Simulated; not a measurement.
Values are calculated unless marked as measured or tabulated.
All-electron atom: the francium ion Fr2+ in [Hg] 6p5. Code: a radial shooting solver on a logarithmic mesh with Libxc functionals. Model: scalar-relativistic Kohn-Sham, PBE, spin-unpolarised, spherical densities, finite nucleus; Fermi nuclear charge, rms radius 5.6951 fm.

Unscreened Slater integrals over Kohn-Sham orbitals (hartree).

F0(6p,6p): 0.41925
F2(6p,6p): 0.22964
F0(6p,6s): 0.45881
G1(6p,6s): 0.28683
F0(6p,5d): 0.51267
F2(6p,5d): 0.16775
G1(6p,5d): 0.054881
G3(6p,5d): 0.050211
F0(6p,5p): 0.52491
F2(6p,5p): 0.13796
G0(6p,5p): 0.023481
G2(6p,5p): 0.032191
F0(6s,6s): 0.51830
F0(6s,5d): 0.61138
G2(6s,5d): 0.11357
F0(6s,5p): 0.63181
G1(6s,5p): 0.052569
F0(5d,5d): 0.87226
F2(5d,5d): 0.46157
F4(5d,5d): 0.31226
F0(5d,5p): 0.95057
F2(5d,5p): 0.49235
G1(5d,5p): 0.60904
G3(5d,5p): 0.38248
F0(5p,5p): 1.0599
F2(5p,5p): 0.57285

Derived for the open shells (J is the average intra-shell exchange parameter used in DFT+U). 6p: J = F2/5 = 0.04593 hartree.

Run time: the calculation behind this took 0.2 s (wall time) on one thread (processor not recorded).
